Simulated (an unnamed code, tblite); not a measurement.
Cost and result up the ladder for InMe2I (C₂H₆IIn) (10 atoms). Total charge 0; singlet. Geometry: PBE0-D4/def2-SVP.

```xyz
10

In    0.409    0.021    0.237
C    -0.953   -1.421    1.073
H    -1.146   -2.221    0.343
H    -1.911   -0.939    1.321
H    -0.512   -1.853    1.981
C     0.348    1.390   -1.423
H     1.320    1.892   -1.515
H    -0.438    2.141   -1.258
H     0.122    0.849   -2.355
I     2.760    0.141    1.597
```

The unnamed code on 4 threads of Arm Neoverse V1 on a shared host; xTB runs through tblite. Times are rough, summed over both states, and most runs start from the orbitals of an earlier one. PBE0-D4/def2-TZVP serves as the yardstick here, not as an exact answer. The other state is a triplet.

In the def2 sets I, In take a core potential; there is no spin–orbit coupling. The xTB rows come from tblite.

xTB has no spin-polarisation term.

```tsv
level	functions	wall time
GFN2-xTB	32	–
GFN1-xTB	38	–
PBE-D4/def2-TZVP	198	6.6 s
PBE0-D4/def2-TZVP	198	14 s
r2SCAN-D4/def2-TZVP (with forces)	198	15 s
```

Q: Estimate what each level gives for the vertical triplet (eV).

A: 
| level | vertical triplet (eV) | difference from PBE0-D4/def2-TZVP (eV) |
| --- | --- | --- |
| GFN2-xTB | 3.86 | -0.47 |
| GFN1-xTB | 4.56 | 0.23 |
| PBE-D4/def2-TZVP | 4.01 | -0.32 |
| PBE0-D4/def2-TZVP | 4.33 | 0.00 |
| r2SCAN-D4/def2-TZVP (with forces) | 4.09 | -0.23 |
